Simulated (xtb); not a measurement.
xtb input:

```bash
xtb mol.xyz --gfn 1 --sp --chrg 0 --uhf 0
```
mol.xyz:
```
8

F     -1.68110003    -0.99963185     0.12450610
C     -1.15174752     0.25663123    -0.06247673
C      0.36464061     0.18292887    -0.02168558
F      0.85379312    -0.61150208    -0.98478175
F      0.81253530    -0.27546534     1.15611324
F      0.86765943     1.42059343    -0.20625666
H     -1.49374149     0.91735354     0.73499209
H     -1.45960741     0.63933836    -1.03624667
```

Question: What final total energy does it print?

Answer: -25.88231 Eh (GFN1-xTB).
